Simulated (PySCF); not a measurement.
Two species compared at the same levels of theory.

First species: C5H10O2.
Atom-mapped SMILES: `[CH3:1][O:2][CH2:3][CH2:4][CH2:5][CH:6]=[O:7]` (hydrogens: H8, H9, H10 on C1; H11, H12 on C3; H13, H14 on C4; H15, H16 on C5; H17 on C6)

Second species: C5H10F2O.
SMILES with atom numbers: `[CH3:1][CH2:2][C@H:3]([O:4][CH3:5])[CH:6]([F:7])[F:8]` (hydrogens: H9, H10, H11 on C1; H12, H13 on C2; H14 on C3; H15, H16, H17 on C5; H18 on C6)

Cartesian coordinates in Å at the GFN2-xTB level; atoms count from 1:
```xyz
18
C5H10F2O angstrom
C     -2.1932   -0.6389   -0.0725
C     -1.2771    0.5683    0.0814
C      0.1201    0.2753   -0.4758
O      0.6982   -0.7283    0.3235
C      1.7920   -1.4118   -0.2482
C      0.9855    1.5494   -0.4403
F      0.3093    2.6233   -0.9127
F      2.0752    1.4300   -1.2415
H     -1.7494   -1.5037    0.4126
H     -3.1577   -0.4372    0.3853
H     -2.3515   -0.8700   -1.1236
H     -1.1722    0.8178    1.1384
H     -1.6974    1.4277   -0.4412
H      0.0499   -0.0565   -1.5247
H      2.0244   -2.2238    0.4378
H      2.6699   -0.7690   -0.3576
H      1.5302   -1.8258   -1.2281
H      1.3351    1.7796    0.5772
```

Levels: CAM-B3LYP/def2-SVPD for dipole moment, HOMO energy, LUMO energy, HOMO–LUMO gap, static isotropic polarisability and electronic spatial extent ⟨r²⟩ about the centre of nuclear charge; TDDFT CAM-B3LYP/def2-SVPD for lowest singlet excitation; TDA CAM-B3LYP/def2-SVPD for lowest triplet excitation (Tamm–Dancoff); GFN2-xTB for rotational constant A and rotational constant C. Geometries: GFN2-xTB. Each species is one conformer at its optimised geometry, gas phase, non-relativistic unless stated. Electronic properties by PySCF.

Dipoles, sizes and rotational constants follow the conformer. The torsions of the flexible species, by atom-mapped SMILES:
- `[CH3:1][O:2][CH2:3][CH2:4][CH2:5][CH:6]=[O:7]`: C1–O2–C3–C4 178°, O2–C3–C4–C5 -61°, C3–C4–C5–C6 -73°, C4–C5–C6–O7 -3°
- `[CH3:1][CH2:2][C@H:3]([O:4][CH3:5])[CH:6]([F:7])[F:8]`: C1–C2–C3–O4 -65°, C2–C3–O4–C5 162°, C2–C3–C6–F7 -46°

Task: Which of the two has the higher rotational constant C, and by how much?

Result: The first: 1.308 GHz against 1.043 GHz, a difference of 0.265 GHz.

Task: Which of the two has the higher dipole moment, and by how much?

Result: The first: 1.70 D against 1.42 D, a difference of 0.28 D.

Task: Which has the higher T1 energy?

Result: The second: 7.51 eV against 3.80 eV, a difference of 3.71 eV.

Task: Which has the higher ⟨r²⟩?

Result: The second: 1120 bohr² against 979 bohr², a difference of 141 bohr².

Task: Which has the higher HOMO–LUMO gap?

Result: The second: 10.71 eV against 9.37 eV, a difference of 1.34 eV.

Task: Which of the two has the higher LUMO energy, and by how much?

Result: The second: 1.38 eV against 0.54 eV, a difference of 0.84 eV.

Task: Which has the higher HOMO energy?

Result: The first: -8.83 eV against -9.33 eV, a difference of 0.50 eV.

Task: Which has the higher rotational constant A?

Result: The first: 4.875 GHz against 2.306 GHz, a difference of 2.569 GHz.

On the first: The polarisability is 10.15 Å³ as a volume (1 au = 0.148185 Å³), or 1.22 au for each of the 56 electrons. The vertical singlet–triplet gap S1 − T1 is 0.59 eV (TDDFT singlet less Tamm–Dancoff triplet; S1: HOMO→LUMO, weight 0.58, beside HOMO−1→LUMO, weight 0.40; T1: HOMO→LUMO, weight 0.56, beside HOMO−1→LUMO, weight 0.41).

On the second: The vertical singlet–triplet gap S1 − T1 is 0.20 eV (TDDFT singlet less Tamm–Dancoff triplet; S1: HOMO→LUMO, weight 0.79; T1: HOMO→LUMO, weight 0.62). No computed singlet falls in the visible range (750 to 380 nm, 1.65 to 3.26 eV); S1 lies 4.45 eV above its blue end.

Cost: of two timed runs behind this (TDDFT CAM-B3LYP/def2-SVPD; inputs of 17 to 18 atoms), the shorter needed 66 s of wall time and the longer 88 s, on one thread (processor not recorded).
